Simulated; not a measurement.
Species: Ba IV. Configuration: [Kr] 4d10 5p5 6p2 (not the ground configuration). Method: Dirac Kohn-Sham, PBEsol, spin-unpolarised, spherical densities, finite nucleus; open shells are shared between the two j in proportion to 2j + 1; Fermi nuclear charge, rms radius 4.8378 fm; computed with a radial shooting solver on a logarithmic mesh with Libxc functionals.

Unscreened Slater integrals over Kohn-Sham orbitals (cm^-1). Large and small components are both included.

integral,value
"F0(6p3/2,6p3/2)",52280
"F2(6p3/2,6p3/2)",28946
"F0(6p3/2,6p1/2)",52939
"G2(6p3/2,6p1/2)",29169
"F0(6p3/2,5p3/2)",64119
"F2(6p3/2,5p3/2)",19894
"G0(6p3/2,5p3/2)",3842.2
"G2(6p3/2,5p3/2)",5413.4
"F0(6p3/2,5p1/2)",64453
"G2(6p3/2,5p1/2)",5485.8
"F0(6p1/2,6p1/2)",53639
"F0(6p1/2,5p3/2)",65527
"G2(6p1/2,5p3/2)",5493.1
"F0(6p1/2,5p1/2)",65876
"G0(6p1/2,5p1/2)",3908.1
"F0(5p3/2,5p3/2)",112270
"F2(5p3/2,5p3/2)",61142
"F0(5p3/2,5p1/2)",114190
"G2(5p3/2,5p1/2)",61852
"F0(5p1/2,5p1/2)",116260

The calculation behind this took 0.1 s of wall time on one thread (processor not recorded).
